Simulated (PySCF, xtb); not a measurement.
Ga(Cl)3(NH3) cation (Cl3GaH3N), SMILES N.[Cl][Ga]([Cl])[Cl] (of its parts, which are bonded in the computed structure), charge +1, multiplicity 2.

Harmonic wavenumbers (cm⁻¹) from GFN2-xTB in xtb at its own minimum, in rising order: 53, 54, 96, 96, 104, 117, 294, 303, 322, 322, 496, 496, 1258, 1434, 1434, 3281, 3281, 3284.

**Question.** What does PBE-D3(BJ)/def2-SVP (PySCF) give at its own minimum? (Estimate from the structure and the level; the computed values follow.)

**Answer.** 45, 82, 108, 116, 121, 154, 283, 346, 437, 471, 697, 716, 1271, 1561, 1563, 3337, 3443, 3444. Paired by order, the mean absolute difference is 84 cm⁻¹ and the zero-point energies are 23.9 and 26.0 kcal/mol.
